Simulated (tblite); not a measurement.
Parent: `[N:1]#[C:2][SiH2:3][CH2:4][CH:5]([Cl:6])[Cl:7]` with C2–Si3–C4–C5 43°, Si3–C4–C5–Cl6 54°, C3H5Cl2NSi.

The geometries are computed with GFN2-xTB (gas phase). One conformer each, not checked by frequencies here.

| coordinate of the parent | value |
| --- | --- |
| N1≡C2 | 1.145 Å |
| C2–Si3 | 1.869 Å |
| Si3–C4 | 1.914 Å |
| C4–C5 | 1.506 Å |
| C5–Cl6 | 1.780 Å |
| C5–Cl7 | 1.787 Å |
| N1–C2–Si3 | 179.2° |
| C2–Si3–C4 | 105.3° |
| Si3–C4–C5 | 111.9° |
| C4–C5–Cl6 | 110.4° |
| C4–C5–Cl7 | 111.3° |
| Cl6–C5–Cl7 | 108.9° |

Question: How does the shared frame change in `[CH3:1][CH2:2][Si@@H:3]([C:4]#[N:5])[CH2:6][CH:7]([Cl:8])[Cl:9]` with C1–C2–Si3–C4 -175°, C2–Si3–C6–C7 -156°, Si3–C6–C7–Cl8 -57°, C5H9Cl2NSi? Atoms pair as N1 = N5, C2 = C4, Si3 = Si3, C4 = C6, C5 = C7, Cl6 = Cl8, Cl7 = Cl9 (parent first).

Answer: 
| parent | relative | value in the relative | change |
| --- | --- | --- | --- |
| N1≡C2 | N5≡C4 | 1.145 Å | 0.000 |
| C2–Si3 | C4–Si3 | 1.872 Å | +0.003 |
| Si3–C4 | Si3–C6 | 1.916 Å | +0.002 |
| C4–C5 | C6–C7 | 1.505 Å | -0.001 |
| C5–Cl6 | C7–Cl8 | 1.778 Å | -0.002 |
| C5–Cl7 | C7–Cl9 | 1.787 Å | 0.000 |
| N1–C2–Si3 | N5–C4–Si3 | 178.9° | -0.3 |
| C2–Si3–C4 | C4–Si3–C6 | 105.2° | -0.1 |
| Si3–C4–C5 | Si3–C6–C7 | 111.7° | -0.2 |
| C4–C5–Cl6 | C6–C7–Cl8 | 110.4° | 0.0 |
| C4–C5–Cl7 | C6–C7–Cl9 | 111.3° | 0.0 |
| Cl6–C5–Cl7 | Cl8–C7–Cl9 | 108.8° | -0.1 |

No shared bond changes by more than 0.004 Å. Bonds of the relative outside the shared frame: C1–C2 1.527, C2–Si3 1.904 Å. Point group C1 → C1.

Question: How does the shared frame change in `[N:1]#[C:2][Si@H:3]([CH2:4][CH:5]([Cl:6])[Cl:7])[CH:8]1[CH2:9][CH2:10]1` with C2–Si3–C4–C5 40°, Si3–C4–C5–Cl6 55°, C2–Si3–C8–C9 -153°, C6H9Cl2NSi? Atoms pair as N1 = N1, C2 = C2, Si3 = Si3, C4 = C4, C5 = C5, Cl6 = Cl6, Cl7 = Cl7 (parent first).

Answer: 
| parent | relative | value in the relative | change |
| --- | --- | --- | --- |
| N1≡C2 | N1≡C2 | 1.145 Å | 0.000 |
| C2–Si3 | C2–Si3 | 1.873 Å | +0.004 |
| Si3–C4 | Si3–C4 | 1.914 Å | 0.000 |
| C4–C5 | C4–C5 | 1.504 Å | -0.002 |
| C5–Cl6 | C5–Cl6 | 1.777 Å | -0.003 |
| C5–Cl7 | C5–Cl7 | 1.786 Å | -0.001 |
| N1–C2–Si3 | N1–C2–Si3 | 178.7° | -0.5 |
| C2–Si3–C4 | C2–Si3–C4 | 105.3° | 0.0 |
| Si3–C4–C5 | Si3–C4–C5 | 111.0° | -0.9 |
| C4–C5–Cl6 | C4–C5–Cl6 | 110.3° | -0.1 |
| C4–C5–Cl7 | C4–C5–Cl7 | 111.5° | +0.2 |
| Cl6–C5–Cl7 | Cl6–C5–Cl7 | 108.9° | 0.0 |

Of the parent's bonds, C2–Si3 and C5–Cl6 change most and about equally (-0.003 to +0.004 Å). Bonds of the relative outside the shared frame: Si3–C8 1.880, C8–C9 1.506, C9–C10 1.490, C8–C10 1.505 Å. Point group C1 → C1.

Question: How does the shared frame change in `[N:1]#[C:2][SiH:3]([C:4]#[N:5])[CH2:6][CH:7]([Cl:8])[Cl:9]` with C2–Si3–C6–C7 45°, Si3–C6–C7–Cl8 50°, C4H4Cl2N2Si? Atoms pair as N1 = N1, C2 = C2, Si3 = Si3, C4 = C6, C5 = C7, Cl6 = Cl8, Cl7 = Cl9 (parent first).

Answer: 
| parent | relative | value in the relative | change |
| --- | --- | --- | --- |
| N1≡C2 | N1≡C2 | 1.144 Å | -0.001 |
| C2–Si3 | C2–Si3 | 1.869 Å | 0.000 |
| Si3–C4 | Si3–C6 | 1.911 Å | -0.003 |
| C4–C5 | C6–C7 | 1.508 Å | +0.002 |
| C5–Cl6 | C7–Cl8 | 1.784 Å | +0.004 |
| C5–Cl7 | C7–Cl9 | 1.785 Å | -0.002 |
| N1–C2–Si3 | N1–C2–Si3 | 179.1° | -0.1 |
| C2–Si3–C4 | C2–Si3–C6 | 107.6° | +2.3 |
| Si3–C4–C5 | Si3–C6–C7 | 110.8° | -1.1 |
| C4–C5–Cl6 | C6–C7–Cl8 | 110.0° | -0.4 |
| C4–C5–Cl7 | C6–C7–Cl9 | 111.4° | +0.1 |
| Cl6–C5–Cl7 | Cl8–C7–Cl9 | 109.1° | +0.2 |

Of the parent's bonds, Si3–C4 and C5–Cl6 change most and about equally (-0.003 to +0.004 Å). Bonds of the relative outside the shared frame: Si3–C4 1.871, C4≡N5 1.144 Å. Point group C1 → C1.

Question: How does the shared frame change in `[CH2:1]=[C:2]([CH3:3])[Si@@H:4]([C:5]#[N:6])[CH2:7][CH:8]([Cl:9])[Cl:10]` with C1–C2–Si4–C5 -129°, C2–Si4–C7–C8 -159°, Si4–C7–C8–Cl9 -55°, C6H9Cl2NSi? Atoms pair as N1 = N6, C2 = C5, Si3 = Si4, C4 = C7, C5 = C8, Cl6 = Cl9, Cl7 = Cl10 (parent first).

Answer: 
```
    parent     relative  value in the relative  change
     N1≡C2        N6≡C5                1.145 Å   0.000
    C2–Si3       C5–Si4                1.874 Å  +0.005
    Si3–C4       Si4–C7                1.911 Å  -0.003
     C4–C5        C7–C8                1.504 Å  -0.002
    C5–Cl6       C8–Cl9                1.777 Å  -0.003
    C5–Cl7      C8–Cl10                1.788 Å  +0.001
 N1–C2–Si3    N6–C5–Si4                 179.1°    -0.1
 C2–Si3–C4    C5–Si4–C7                 105.5°    +0.2
 Si3–C4–C5    Si4–C7–C8                 111.4°    -0.5
 C4–C5–Cl6    C7–C8–Cl9                 110.6°    +0.2
 C4–C5–Cl7   C7–C8–Cl10                 111.2°    -0.1
Cl6–C5–Cl7  Cl9–C8–Cl10                 108.7°    -0.2
```

Of the parent's bonds, C2–Si3 changes most (+0.005 Å). Bonds of the relative outside the shared frame: C1=C2 1.328, C2–C3 1.499, C2–Si4 1.889 Å. Point group C1 → C1.

Run times: 5 timed runs behind this (GFN2-xTB geometry optimisation; inputs of 12 to 19 atoms) took 1.4 to 4.3 s of wall time each (median 2.1 s), on one thread of Arm Neoverse N1. The hosts were shared with other jobs, which can slow a run.
